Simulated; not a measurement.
Species: the cobalt ion Co23+. Configuration: 1s1.75 2s2 2p0.25 (fractional occupations, a model configuration).

Method: non-relativistic Kohn-Sham, r2SCAN, spin-unpolarised, spherical densities, point nucleus; meta-GGA in the generalised Kohn-Sham scheme; computed with a radial shooting solver on a logarithmic mesh with Libxc functionals.

Energy parts (eV):
total: -21898.077
kinetic: 21894.829
electron-nucleus: -44809.904
Hartree: 1547.891
exchange-correlation: -530.892

Orbitals (lengths in bohr, moments of r in powers of bohr; <r^-3> diverges for s and p1/2):
| orbital | occ. | eigenvalue (eV) | <1/r> | <r^-3> | <r^4> |
|---|---|---|---|---|---|
| 1s | 1.75 | -9088.656 | 26.71 | - | 0.00004555 |
| 2s | 2 | -2064.757 | 6.342 | - | 0.006800 |
| 2p | 0.25 | -2001.240 | 6.285 | 679.0 | 0.004363 |
| 3s | 0 | -836.2097 | 2.827 | - | 0.1571 |
| 3p | 0 | -819.9539 | 2.813 | 208.4 | 0.1302 |

The highest occupied level is 2p at -2001.2 eV. Virial ratio -V/T = 2.00015. The electron density at the nucleus is 1.21e+04 e/bohr^3.

The calculation behind this took 0.03 s of wall time on one thread (processor not recorded).
